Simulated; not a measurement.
`B[Si@@H]1C[C@H]1F` → `FB1CC1[SiH3]`  (isomerisation)

Program: an electronic-structure code. Geometries: PBE0-D4/def2-TZVP. ΔE: electronic, gas phase. CCSD(T)/CBS is the MP2 limit (def2-TZVPP, def2-QZVPP) plus CCSD(T) − MP2 in def2-TZVPP, frozen cores. Functionals use def2-TZVPP. B3LYP here is the variant with VWN-RPA as its local correlation; programs differ in this.

(1) Is it downhill or uphill in electronic energy at CCSD(T)/CBS, and by how much? (Best estimate.)

(2) What do these levels give: PBE-D4, r2SCAN-D4, ωB97M-V, PBE, B3LYP, MP2/def2-TZVPP, CCSD/def2-TZVPP, MP2/def2-QZVPP, SCS-MP2/def2-QZVPP, HF/CBS(def2), MP2/CBS(def2), CCSD/CBS(def2)? (Estimate.)

Largest T1 diagnostic among the species: 0.017.

Results:

(1) The program gave: Downhill: ΔE = -59.7 kcal/mol.

(2) Computed: PBE-D4 -53.0, r2SCAN-D4 -56.5, ωB97M-V -60.6, PBE -52.9, B3LYP -57.7, MP2/def2-TZVPP -62.9, CCSD/def2-TZVPP -61.0, MP2/def2-QZVPP -63.1, SCS-MP2/def2-QZVPP -62.5, HF/CBS(def2) -66.0, MP2/CBS(def2) -63.2, CCSD/CBS(def2) -61.2 kcal/mol.

From PBE to PBE0 (25 % exact exchange), in def2-TZVPP and without D4, ΔE moves by −4.1 kcal/mol. In def2-TZVPP, CCSD(T) changes the Hartree–Fock value by +6.4 kcal/mol (the triples alone add +1.6 kcal/mol) and MP2 changes it by +2.9 kcal/mol.

Wall-clock times of runs on species here (11 atoms): PBE-D4/def2-TZVPP single point (2 runs), 2.2 to 2.6 s each; r2SCAN-D4/def2-TZVPP single point (2 runs), 4.1 to 5 s each; MP2/def2-QZVPP single point (2 runs), 17 to 22 s each; CCSD(T)/def2-TZVPP single point (2 runs), 1.7 to 2.3 min each. They ran on 4 threads of Arm Neoverse V1 or Arm Neoverse V2. The hosts were shared, and the program was a development build.
